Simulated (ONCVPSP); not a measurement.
Building the ONCV potential for Cr (PBEsol, scalar-relativistic).

Input for ONCVPSP 4.0.1:

```
# ATOM AND REFERENCE CONFIGURATION
# atsym  z   nc   nv     iexc    psfile
  Cr 24.00    3    3  -116133      upf
#
#   n    l    f
    1    0    2.00
    2    0    2.00
    2    1    6.00
    3    0    2.00
    3    1    6.00
    3    2    4.00
#
# PSEUDOPOTENTIAL AND OPTIMIZATION
# lmax
    2
#
#   l,   rc,      ep,       ncon, nbas, qcut
    0    1.15    0.00    3    7   13.10
    1    1.30    0.00    3    7   11.70
    2    1.45    0.00    3    7    8.80
#
# LOCAL POTENTIAL
# lloc, lpopt,  rc(5),   dvloc0
    4    5    0.95    6.00
#
# VANDERBILT-KLEINMAN-BYLANDER PROJECTORs
# l, nproj, debl
    0    2    2.60
    1    2    2.10
    2    2    1.30
#
# MODEL CORE CHARGE
# icmod, fcfact, rcfact
    3    2.00    1.30
#
# LOG DERIVATIVE ANALYSIS
# epsh1, epsh2, depsh
   -5.00    5.00    0.04
#
# OUTPUT GRID
# rlmax, drl
    6.00    0.01
#
# TEST CONFIGURATIONS
# ncnf
    4
# nvcnf
#   n    l    f
    4
    3    0    2.00
    3    1    6.00
    3    2    5.00
    4    0    1.00
#
    3
    3    0    2.00
    3    1    6.00
    3    2    5.00
#
    3
    3    0    2.00
    3    1    6.00
    3    2    3.00
#
    4
    3    0    2.00
    3    1    6.00
    3    2    4.00
    4    0    1.00
#
```

Command:

```bash
oncvpsp.x < Cr.dat > Cr.out
```

The program printed (shortened: citation, most of the input echo, consistency checks and plot data are left out):

```
ONCVPSP  (Optimized Norm-Conservinng Vanderbilt PSeudopotential)
scalar-relativistic version 4.0.1

#   n    l    f        energy (Ha)
    1    0    2.00    -2.1665985E+02
    2    0    2.00    -2.5274163E+01
    2    1    6.00    -2.1376226E+01
    3    0    2.00    -3.4868003E+00
    3    1    6.00    -2.4369296E+00
    3    2    4.00    -8.3838043E-01

Reference configufation results
  iterations    22
  all-electron total energy (Ha)   -1.04861178D+03

Begin loop to  construct optimized pseudo wave functions
and semi-local pseudopoentials for all angular momenta

WARNING wellstate: negative energy specified for n= 4 l=  0
WARNING scattering state with energy  0.25000000
WARNING will be used for the first projector

   Wellstate for l =  0  n =  5
     eigenvalue =   0.2500
     asymptotic potential =   0.7500
     half-point radius =  3.6237

Calculating optimized projector #   1

 for l=   0

    Fraction of norm inside rc  0.798124
    Optimizing pswf for qcut=  13.09 a_B^-1,  ecut=  85.67 Ha
    Residual kinetic energy error=  3.14D-08 Ha

    Energy error per electron        Cutoff
         Ha          eV             Ha
         0.01000     0.27211       40.04
         0.00100     0.02721       51.79
         0.00010     0.00272       61.70
         0.00001     0.00027       69.83

Calculating optimized projector #   2

 for l=   0

    Fraction of norm inside rc  0.027328
    Optimizing pswf for qcut=  13.09 a_B^-1,  ecut=  85.67 Ha
    Residual kinetic energy error=  4.30D-09 Ha

    Energy error per electron        Cutoff
         Ha          eV             Ha
         0.01000     0.27211       27.68
         0.00100     0.02721       41.93
         0.00010     0.00272       53.65
         0.00001     0.00027       63.44

WARNING wellstate: negative energy specified for n= 4 l=  1
WARNING scattering state with energy  0.25000000
WARNING will be used for the first projector

   Wellstate for l =  1  n =  5
     eigenvalue =   0.2500
     asymptotic potential =   0.7500
     half-point radius =  4.4926

Calculating optimized projector #   1

 for l=   1

    Fraction of norm inside rc  0.827985
    Optimizing pswf for qcut=  11.71 a_B^-1,  ecut=  68.56 Ha
    Residual kinetic energy error=  3.05D-08 Ha

    Energy error per electron        Cutoff
         Ha          eV             Ha
         0.01000     0.27211       20.07
         0.00100     0.02721       25.58
         0.00010     0.00272       30.54
         0.00001     0.00027       47.05

Calculating optimized projector #   2

 for l=   1

    Fraction of norm inside rc  0.032843
    Optimizing pswf for qcut=  11.71 a_B^-1,  ecut=  68.56 Ha
    Residual kinetic energy error=  5.33D-09 Ha

    Energy error per electron        Cutoff
         Ha          eV             Ha
         0.01000     0.27211       14.96
         0.00100     0.02721       21.49
         0.00010     0.00272       26.71
         0.00001     0.00027       33.33

   Wellstate for l =  2  n =  5
     eigenvalue =   0.4616
     asymptotic potential =   0.9616
     half-point radius =  5.1784

Calculating optimized projector #   1

 for l=   2

    Fraction of norm inside rc  0.706688
    Optimizing pswf for qcut=   8.81 a_B^-1,  ecut=  38.81 Ha
    Residual kinetic energy error=  1.38D-04 Ha

    Energy error per electron        Cutoff
         Ha          eV             Ha
         0.01000     0.27211       29.09
         0.00100     0.02721       34.34
         0.00010     0.00272       43.24
         0.00001     0.00027      129.55

Calculating optimized projector #   2

 for l=   2

    Fraction of norm inside rc  0.056941
    Optimizing pswf for qcut=   8.81 a_B^-1,  ecut=  38.81 Ha
    Residual kinetic energy error=  1.03D-04 Ha

    Energy error per electron        Cutoff
         Ha          eV             Ha
         0.01000     0.27211       26.58
         0.00100     0.02721       33.33
         0.00010     0.00272       39.26
         0.00001     0.00027       77.63

Construct Vanderbilt / Kleinmman-Bylander projectors

B matrix Hermiticity error, ll=   0
   1   2   -3.1416E-04

  Orthonormal projector coefficients  1.7742E+01 -1.2312E+00

B matrix Hermiticity error, ll=   1
   1   2   -2.0112E-04

  Orthonormal projector coefficients  1.4484E+00 -8.4955E-01

B matrix Hermiticity error, ll=   2
   1   2   -8.2025E-05

  Orthonormal projector coefficients -6.5504E+00 -1.9641E+00

Model core correction analysis
  based on d2Exc/dn_idn_j

d2excae - all-electron derivatives

   -4.141209D-02   -3.833160D-02   -2.840401D-02
   -3.833190D-02   -3.661573D-02   -2.827361D-02
   -2.840445D-02   -2.827378D-02   -2.742374D-02

d2excps - pseudofunction derivatives with no core correction

   -4.392476D-02   -4.083230D-02   -3.124518D-02
   -4.083254D-02   -3.902659D-02   -3.045761D-02
   -3.124558D-02   -3.045773D-02   -2.913342D-02

rms 2nd derivative error    2.432174E-03

rmatch, rhocmatch    0.4738   25.0032

Teter function model core charge with specified parameters

d2excps - pseudofunction derivatives with core correction

   -4.243857D-02   -3.933703D-02   -3.059107D-02
   -3.933732D-02   -3.720493D-02   -2.986562D-02
   -3.059143D-02   -2.986568D-02   -2.883725D-02

rms 2nd derivative error    1.492772E-03

Pseudoatom total energy  -84.980074

Diagnostic tests using Vanderbilt-Kleinman-Bylander pseudopotentials
  1 or more projectors used as specified by nproj input data

   l    rcore       rmatch      e in        delta e   norm test  slope test

   0   1.1552382   1.1903138  -3.4868003  -0.0000490   1.0001429   1.0001471
   0   1.1552382   1.1903138   0.2500000  -0.0000674   1.0004383   1.0004383

   1   1.3020605   1.3415939  -2.4369296  -0.0000074   1.0001279   1.0001472
   1   1.3020605   1.3415939   0.2500000   0.0000362   1.0002875   1.0002875

   2   1.4500896   1.4941174  -0.8383804  -0.0001164   1.0000198   0.9998087
   2   1.4500896   1.4941174   0.4616196   0.0000071   1.0002197   1.0002197

 Testing for bound ghosts
   n   l    E NL Schr. Eq   E Basis Diag.   E Cutoff

   1   0       -3.486849       -3.486750    141.38

   2   1       -2.436937       -2.436834    131.50

   3   2       -0.838497       -0.835559    122.71

 Testing for highly-localized positive-energy ghosts
       l    <radius>/rc     E Basis Diag.   E Cutoff

Test configuration 0

   n   l     f        eae           eps        diff
   1   0  2.0000 -216.65984857
   2   0  2.0000  -25.27416270
   2   1  6.0000  -21.37622588
   3   0  2.0000   -3.48680026   -3.48684923   -4.90D-05
   3   1  6.0000   -2.43692961   -2.43693697   -7.36D-06
   3   2  4.0000   -0.83838043   -0.83849681   -1.16D-04

    Total energies and differences
      AE_ref= -1.04861178D+03  AE_tst= -1.04861178D+03  dif=  0.00D+00
      PS_ref= -8.49800737D+01  PS_tst= -8.49800737D+01  dif= -2.84D-14
      PSP excitation error=  2.84D-14

Test configuration 1

   n   l     f        eae           eps        diff
   1   0  2.0000 -215.87840031
   2   0  2.0000  -24.48745793
   2   1  6.0000  -20.59018604
   3   0  2.0000   -2.71104803   -2.71089610    1.52D-04
   3   1  6.0000   -1.66611275   -1.66583026    2.82D-04
   3   2  5.0000   -0.10763331   -0.10780901   -1.76D-04
   4   0  1.0000   -0.14758633   -0.14741093    1.75D-04

    Total energies and differences
      AE_ref= -1.04861178D+03  AE_tst= -1.04945291D+03  dif= -8.41D-01
      PS_ref= -8.49800737D+01  PS_tst= -8.58213753D+01  dif= -8.41D-01
      PSP excitation error=  1.66D-04

Test configuration 2

   n   l     f        eae           eps        diff
   1   0  2.0000 -216.13529361
   2   0  2.0000  -24.73424801
   2   1  6.0000  -20.83786298
   3   0  2.0000   -2.96636522   -2.96613000    2.35D-04
   3   1  6.0000   -1.92297685   -1.92246054    5.16D-04
   3   2  5.0000   -0.36175879   -0.36214458   -3.86D-04

    Total energies and differences
      AE_ref= -1.04861178D+03  AE_tst= -1.04920031D+03  dif= -5.89D-01
      PS_ref= -8.49800737D+01  PS_tst= -8.55690776D+01  dif= -5.89D-01
      PSP excitation error=  4.71D-04

Test configuration 3

   n   l     f        eae           eps        diff
   1   0  2.0000 -217.33256192
   2   0  2.0000  -25.97305106
   2   1  6.0000  -22.07282531
   3   0  2.0000   -4.13254810   -4.12961559    2.93D-03
   3   1  6.0000   -3.07221374   -3.06994088    2.27D-03
   3   2  3.0000   -1.43607880   -1.43075237    5.33D-03

    Total energies and differences
      AE_ref= -1.04861178D+03  AE_tst= -1.04748338D+03  dif=  1.13D+00
      PS_ref= -8.49800737D+01  PS_tst= -8.38536489D+01  dif=  1.13D+00
      PSP excitation error=  1.97D-03

Test configuration 4

   n   l     f        eae           eps        diff
   1   0  2.0000 -216.31524157
   2   0  2.0000  -24.93930943
   2   1  6.0000  -21.04054921
   3   0  2.0000   -3.14822883   -3.14798282    2.46D-04
   3   1  6.0000   -2.09837326   -2.09821016    1.63D-04
   3   2  4.0000   -0.50822953   -0.50789502    3.35D-04
   4   0  1.0000   -0.41918029   -0.41927584   -9.56D-05

    Total energies and differences
      AE_ref= -1.04861178D+03  AE_tst= -1.04915854D+03  dif= -5.47D-01
      PS_ref= -8.49800737D+01  PS_tst= -8.55269284D+01  dif= -5.47D-01
      PSP excitation error=  9.55D-05
```

The run took about 3.6 s on one core of a shared server CPU.
